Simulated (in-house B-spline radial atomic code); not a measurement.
Configurations of the fermium ion Fm³⁺, with energies counted from [Rn] 5f11. Computed with an all-electron radial atomic-structure program (B-spline basis): Dirac-Hartree-Fock, average of configuration, Fermi nucleus of rms radius 5.88517 fm. Energies include first-order Breit, QED and recoil terms.

Occupations are held fixed; configurations that lie above the ionisation limit could autoionise.

| configuration | E - E(ref) (eV) | highest orbital | its <r> (bohr) |
| --- | --- | --- | --- |
| [Rn] 5f10 10s1 | 33.211 | 10s1/2 | 12.76 |
| [Rn] 5f10 8g1 | 36.223 | 8g7/2 | 21.38 |
| [Xe] 4f14 5d10 5f11 6s2 6p5 8d1 | 51.267 | 8d5/2 | 8.587 |
| [Xe] 4f14 5d9 5f11 6s2 6p6 6g1 | 176.21 | 6g7/2 | 10.92 |
| [Xe] 4f14 5d9 5f11 6s2 6p6 10p1 | 176.66 | 10p3/2 | 14.63 |
| [Xe] 4f14 5d9 5f11 6s2 6p6 9g1 | 179.58 | 9g7/2 | 27.73 |

Order these further configurations by energy, lowest first.
A. [Xe] 4f14 5d10 5f12 6s2 6p5
B. [Xe] 4f14 5d10 5f11 5g1 6s2 6p5
C. [Xe] 4f14 5d10 5f11 6s2 6p5 7g1
D. [Xe] 4f14 5d9 5f11 5g1 6s2 6p6
E. [Rn] 5f10 9d1

A (22.828 eV), E (33.46 eV), B (51.475 eV), C (55.743 eV), D (173.55 eV).

How far above the reference does [Xe] 4f14 5d10 5f11 6s2 6p5 7d1 lie?

45.907 eV; its least bound orbital is 7d5/2 with <r> = 5.186 bohr.

How far above the reference does [Rn] 5f10 9p1 lie?

31.644 eV; its least bound orbital is 9p3/2 with <r> = 10.29 bohr.

Cost: 14 timed runs behind this took 2.1 to 5.3 s of wall time each (median 2.5 s), on one thread (processor not recorded).
